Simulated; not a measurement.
Input:
A basis named .json is the Basis Set Exchange file of that set.

Input:
```yaml
crystal:
  periodic: [false, false, false]
  atoms:
    - {symbol: C, position_ang: [-1.90075495, 0.29902125, 0.01157465]}
    - {symbol: C, position_ang: [-1.05964596, -0.55464905, 0.52081191]}
    - {symbol: C, position_ang: [0.39585359, -0.82121586, 0.53875355]}
    - {symbol: C, position_ang: [1.13716603, 0.16544316, -0.25245602]}
    - {symbol: N, position_ang: [1.67288936, 0.96265292, -0.88426463]}
    - {symbol: H, position_ang: [-2.96872122, 0.23020595, 0.18694617]}
    - {symbol: H, position_ang: [-1.55907494, 1.12373960, -0.61690052]}
    - {symbol: H, position_ang: [0.60685723, -1.81895025, 0.14297134]}
    - {symbol: H, position_ang: [0.77500114, -0.80516275, 1.56473087]}
basis:
  gaussian:
    orbitals: cc-pwCVTZ.json
magnetization: {spin_polarized: true, initial_magnetization: 1}
correlation: {method: ccsd_t, frozen_orbitals: {C: 0, H: 0, N: 0}}
```

Predict the final energy.

-209.34508 Eh (CCSD(T,full)/cc-pwCVTZ).

It need not be the lowest isomer of its formula.

The determinant is spin-contaminated: <S^2> is 0.92 against 0.75 for a pure state.
